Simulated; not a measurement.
Reaction (silylene formation by 1,1-elimination): `B[SiH](O)C=O` → `BC=O` + `O[SiH]`

Isolated molecules relaxed with PBE0-D4/def2-TZVP; ΔE leaves out vibrations. CCSD(T)/CBS adds triple-zeta CCSD(T) − MP2 to the extrapolated MP2 energy (def2 sets, frozen cores). This one scheme is used for every species. DFT in def2-TZVPP. B3LYP here is the variant with VWN-RPA as its local correlation; programs differ in this. One conformer a species, not always the lowest.

```tsv
level	ΔE (kJ/mol)	difference from CCSD(T)/CBS
r2SCAN-D4	171.2	13.4
PBE0-D4	169.6	11.8
B3LYP-D4	152.2	-5.6
ωB97X-V	167.5	9.7
ωB97M-V	148.2	-9.6
B2PLYP	145.9	-11.9
r2SCAN	168.9	11.1
B3LYP	138.7	-19.1
MP2/def2-TZVPP	158.8	1.0
SCS-MP2/def2-TZVPP	152.7	-5.1
CCSD(T)/def2-TZVPP	151.1	-6.7
HF/def2-QZVPP	159.0	1.2
MP2/def2-QZVPP	162.6	4.8
SCS-MP2/def2-QZVPP	156.9	-0.9
HF/CBS(def2)	159.0	1.2
MP2/CBS(def2)	165.5	7.7
CCSD(T)/CBS	157.8	0
```

Largest T1 diagnostic among the species: 0.021, so the coupled-cluster value is less sure than usual.

From PBE to PBE0 (25 % exact exchange), in def2-TZVPP and without D4, ΔE moves by +16.0 kJ/mol. The D4 term adds +13.5 kJ/mol with B3LYP and +7.4 kJ/mol with PBE0; it sums over pairs of atoms, weighted by their polarisabilities, and B3LYP, whose exchange is more repulsive, gets the larger term.

CCSD(T)/CBS has its own doubt, a few kJ/mol and more with outer-core shells, so smaller differences from it don't rank the levels.

Wall-clock times of runs on species here (4 to 10 atoms): PBE0-D4/def2-TZVPP single point (3 runs), 0.3 to 1.6 s each on 2 to 4 threads; B97M-V/def2-TZVPP single point (2 runs), 1.1 to 4 s each on 2 to 4 threads; CCSD(T)/def2-QZVPP single point, 8.5 s on 4 threads; PBE0-D4/def2-TZVP vibrational analysis (2 runs), 6 to 29 s each on 2 to 4 threads. They ran on various Arm Neoverse and Intel Xeon processors. The hosts were shared with other jobs. The program was a development build.
